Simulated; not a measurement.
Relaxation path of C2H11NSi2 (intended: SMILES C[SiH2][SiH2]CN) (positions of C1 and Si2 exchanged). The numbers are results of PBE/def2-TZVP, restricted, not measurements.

```xyz
16

C     -1.1062    -0.0312    -0.7292
Si    -2.8039     0.5018    -0.1675
Si     0.2825    -0.0361     1.0201
C      1.9854    -0.5984     0.4847
N      2.5654     0.3691    -0.4387
H     -3.4957     0.5047    -1.0346
H     -3.1772    -0.2049     0.6018
H     -2.7466     1.5222     0.2640
H     -0.6088     0.9062    -1.7467
H     -1.1786    -1.3847    -1.2985
H      0.3653     1.3183     1.5862
H     -0.2357    -0.9606     2.0389
H      2.6250    -0.6794     1.3892
H      1.9114    -1.5977     0.0030
H      3.5540     0.0807    -0.6196
H      2.0638     0.2899    -1.3531
```
Charge 0, spin multiplicity 1.

Energy above the end point at the optimiser's evaluations (trial steps that it rejected included):

(evaluation, kcal/mol): (1, 236.08); (2, 66.53); (4, 1.01); (5, 0.20); (7, 0.05); (8, 0.02); (10, 0.01); (11, 0.00); (13, 0.00); (14, 0.00); (16, 0.00); (17, 0.00)

Distances along the way (Å):

```
evaluation  C1–H6  C1–H7  C1–H8  Si2–Si3
----------  -----  -----  -----  -------
1            2.47   2.47   2.47     3.35
4            2.81   2.78   2.78     3.14
7            2.80   2.79   2.78     3.17
10           2.80   2.79   2.79     3.18
13           2.80   2.79   2.79     3.17
17           2.80   2.78   2.79     3.17
```

Outcome: it relaxes to the isomer that the exchange set up (H6–H8 on Si2, C1 between the silicons), SMILES NC[SiH2]C[SiH3]; minimum (C1). Another start of this set ends 1.89 kcal/mol lower at this level (the intended structure, SMILES C[SiH2][SiH2]CN; C1).
